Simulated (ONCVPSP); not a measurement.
Before and after: ONCV potential for At

ONCVPSP 4.0.1 input, shortened (lines: element, Z, core and valence counts, functional; n l f; lmax; l rc ep ncon nbas qcut; lloc lpopt rc5 dvloc0; l nproj debl; icmod fcfact rcfact), LDA (Perdew-Wang 92), scalar-relativistic:

```
  At 85.00   10    5  -001012      upf
    1    0    2.00
    2    0    2.00
    2    1    6.00
    3    0    2.00
    3    1    6.00
    3    2   10.00
    4    0    2.00
    4    1    6.00
    4    2   10.00
    4    3   14.00
    5    0    2.00
    5    1    6.00
    5    2   10.00
    6    0    2.00
    6    1    5.00
    2
    0    1.50    0.00    3    6   10.40
    1    1.60    0.00    4    7   10.00
    2    1.05    0.00    4    8    8.60
    4    5    0.65    0.00
    0    2    0.40
    1    2    3.00
    2    2    0.60
    3    5.00    1.10
```

In the d channel the program set the typed energies aside and used -1.460, 0.250 Ha.

Change: d: rc 1.1.

Cutoffs: the cutoffs (Ha) at which the residual kinetic energy of the hardest occupied pseudo-wave falls to 1 and 0.1 mHa per electron; they do not see the model core or the augmentation charge, which bear on the density cutoff. Errors are all-electron minus pseudo energies relative to the spin-unpolarised reference configuration.

Q: What does the change do?

A: The potential gets softer (33 Ha and 165 Ha → 33 Ha and 118 Ha); both files keep a bound ghost (p, s); the errors of the 4 common tests hardly move. A larger radius leaves more room for a smooth pseudo-wave, so fewer plane waves are needed.

```tsv
quantity	base	changed
cutoff, loose	33 Ha	33 Ha
cutoff, tight	165 Ha	118 Ha
loose cutoff by channel	s 33 Ha, p 22 Ha, d 30 Ha	s 33 Ha, p 22 Ha, d 29 Ha
bound ghosts	s, p	s, p
GHOST(+) flags under 300 eV	none	none
error for 5s2 5p6 5d10 6s2 6p4, meV [ΔE 10.69 eV]	-5.0	-5.0
error for 5s2 5p6 5d10 6s2 6p3, meV [ΔE 29.64 eV]	-15	-15
error for 5s2 5p6 5d10 6s2 6p2, meV [ΔE 57.59 eV]	-30	-30
error for 5s2 5p5 5d10 6s2 6p5, meV [ΔE 124.75 eV]	-316	-313
s: phases at 1.53 bohr within 0.05 rad from the reference energy up to (Ha; the scan ends near 5)	to the end of the scan	to the end of the scan
p: phases at 1.62 bohr within 0.05 rad from the reference energy up to (Ha; the scan ends near 5)	to the end of the scan	to the end of the scan
rms error of d²Exc/dni dnj with the model core, mHa	1.99	1.99
```

 A true bound ghost makes a file unfit for plane-wave use even where its test errors are small: the radial tests pick states by their node count and pass the ghost by.

Two timed runs behind this took 3.5 s of wall time each, on one thread (processor not recorded).
